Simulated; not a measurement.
All-electron atom: Pu85+ in [He] 2s2 2p5.

Calculated with a radial shooting solver on a logarithmic mesh with Libxc functionals: Dirac Kohn-Sham, exchange-only PBE, spin-unpolarised, spherical densities, finite nucleus; open shells fill j = l - 1/2 first; Fermi nuclear charge, rms radius 5.8948 fm.

Energy parts (hartree):
| part | energy |
|---|---|
| total | -18139.2955 |
| kinetic | 24137.8718 |
| electron-nucleus | -43047.0531 |
| Hartree | 946.5351 |
| exchange | -176.6493 |

Orbitals (lengths in bohr, moments of r in powers of bohr; r(max) is where P^2 peaks):
orbital  occ.  eigenvalue (hartree)    r(max)      <r^2>       <r^4>
1s1/2       2             -4830.559  0.007812  0.0002458   1.737e-07
2s1/2       2             -1168.589   0.04654   0.003488  0.00002158
2p1/2       2             -1147.076   0.03288   0.002372  0.00001204
2p3/2       3             -983.6538   0.04184   0.003446  0.00002295

The highest occupied level is 2p3/2 at -26767 eV. The density falls to 0.001 e/bohr^3 at r = 0.25 bohr. Summed over all electrons, <r^2> = 0.02255 bohr^2, which gives a Langevin (diamagnetic) susceptibility term of -0.0179 x 10^-6 cm^3/mol.

Timing: the calculation behind this took 0.05 s (wall time) on one thread (processor not recorded).
